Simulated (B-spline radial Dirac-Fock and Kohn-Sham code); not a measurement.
X-ray scattering factor of Th⁷⁶⁺

System: the Th⁷⁶⁺ ion in the configuration [Ne] 3s2 3p2.

These are calculated numbers from a radial finite-basis atomic code; the model is relativistic Hartree-Fock (Dirac-Fock) wave functions, averaged over the configuration. f₀ is the Fourier transform of the spherical electron density, S the Waller-Hartree incoherent function, and s = sin θ/λ. The electron scattering factor follows from the Mott-Bethe formula f_e = 0.023934 Å⁻¹·(Z − f₀)/s².

```
s (Å⁻¹)      f₀      S  f_e (Å)
      0  14.000  0.000        –
   0.08  13.994  0.008  284.238
    0.1  13.991  0.012  181.920
   0.12  13.987  0.017  126.340
   0.15  13.980  0.027   80.865
   0.19  13.967  0.043   50.409
   0.23  13.952  0.064   34.407
   0.29  13.924  0.101   21.650
   0.35  13.890  0.146   14.870
   0.44  13.827  0.229    9.417
   0.54  13.742  0.342    6.259
   0.67  13.606  0.517    4.073
   0.83  13.404  0.774    2.661
   1.03  13.103  1.148    1.735
   1.27  12.680  1.653    1.147
   1.58  12.060  2.355    0.747
   1.95  11.254  3.201    0.496
   2.42  10.207  4.200    0.326
   2.99   9.016  5.232    0.217
    3.7   7.764  6.266    0.144
   4.58   6.583  7.306    0.095
   5.67   5.501  8.399    0.063
   7.02   4.431  9.542    0.042
```

f₀ starts at the number of electrons, 14, and has fallen to half at s ≈ 4.27 Å⁻¹. The sum of ⟨r²⟩ over the electrons is 0.1225 bohr². For an ion f_e diverges as s goes to zero, because of the net charge.
